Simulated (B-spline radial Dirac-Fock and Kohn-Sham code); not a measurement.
EELS cross sections of the Ts P3 (6p3/2) edge

System: the free tennessine atom, [Rn] 5f14 6d10 7s2 7p5 (predicted ground configuration). Calculated with an atomic code on a B-spline grid, using the first Born approximation with generalised oscillator strengths from a Dirac-Hartree-Slater potential (longitudinal and transverse terms; continuum final states only, so no white lines or fine structure). The edge is taken at 96.38 eV (orbital energy of the model).

Partial cross sections σ(β, Δ) in barn, integrated over a window Δ above the edge and up to the collection semi-angle β, for parallel illumination:

```
E₀ (kV)  β (mrad)  Δ = 25 eV  Δ = 50 eV  Δ = 100 eV  Δ = 200 eV  Δ = 300 eV
     60        50      44300      70400       91400      106000      110000
     60       100      45000      72800       96100      114000      123000
     80         5      10400      14500       17400       18900       19400
     80       100      36100      58300       76900       91600       98200
    100         5       9880      13700       16500       18000       18500
    100        10      15800      22300       26800       29300       30100
    100        50      30600      49100       64400       75900       80200
    100       100      30700      49500       65300       77700       83300
    120        50          ?          ?           ?           ?           ?
    120       100      27100      43700       57500       68400       73400
    200         5       8670      12100       14700       16100       16600
    200        50      19800      31800       41900       49800       53300
    200       100      19800      31900       41900       49800       53400
    300       100      16300      26100       34300       40700       43600
```

Problem. Give the row for 120 kV and 50 mrad.

Solution. 27100 b for 25 eV, 43500 b for 50 eV, 57100 b for 100 eV, 67500 b for 200 eV, 71800 b for 300 eV.
